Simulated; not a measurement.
trans-Ni(CN)2(CNMe)2 (C6H6N4Ni), relaxed as a singlet with RKS PBE-D4/def2-SVP, starting from the GFN2-xTB geometry. Force threshold 0.03 eV/Å.

The restricted singlet is unstable towards broken spin symmetry in Hartree–Fock (as tested in another run); at PBE-D4/def2-SVP this wasn't settled.

Start:

```xyz
17

Ni    0.0066   -0.0004    0.0009
C    -1.5039   -0.7186    0.7833
N    -2.4423   -1.1708    1.2705
C    -0.0738    1.3654    1.1043
N    -0.1267    2.2688    1.8315
C    -0.1909    3.3449    2.7056
H    -0.7112    4.1701    2.2163
H     0.8206    3.6587    2.9694
H    -0.7362    3.0514    3.6045
C     1.5218    0.7126   -0.7758
N     2.4708    1.1533   -1.2524
C     0.0789   -1.3633   -1.1056
N     0.1266   -2.2639   -1.8365
C     0.1779   -3.3409   -2.7103
H     0.8202   -4.1135   -2.2842
H     0.5890   -3.0129   -3.6668
H    -0.8274   -3.7410   -2.8545
```

```
step  energy (eV)  largest force component (eV/Å)  SCF passes
   1  -53286.8810                           3.488          48
   2  -53287.0964                           0.656          24
   3  -53287.1182                           0.213          24
   4  -53287.1196                           0.029          24
```

Force components are those of the run's own axes.

End:

Cartesian coordinates in Å:
```
Ni 0.0053 -0.0002 0.0008
C -1.5226 -0.7241 0.7887
N -2.4863 -1.1846 1.2871
C -0.0755 1.4040 1.1351
N -0.1286 2.3180 1.8724
C -0.1932 3.4095 2.7598
H -0.7194 4.2577 2.2765
H 0.8293 3.7372 3.0360
H -0.7451 3.1235 3.6778
C 1.5347 0.7219 -0.7856
N 2.5049 1.1754 -1.2777
C 0.0816 -1.4027 -1.1357
N 0.1304 -2.3149 -1.8755
C 0.1836 -3.4078 -2.7620
H 0.8337 -4.2022 -2.3424
H 0.5996 -3.0871 -3.7384
H -0.8324 -3.8236 -2.9170
```

By distances, no bond broke or formed. The bond that changes most is Ni1–C12, from 1.76 to 1.81 Å (atoms count from 1).

No frequencies were taken in this run, so the end may be a saddle point.

It took 20 s on 2 threads of AMD EPYC 7R13 on a shared host and a share (18 GiB) of an NVIDIA H100 80GB HBM3, peak host memory 0.89 GiB.
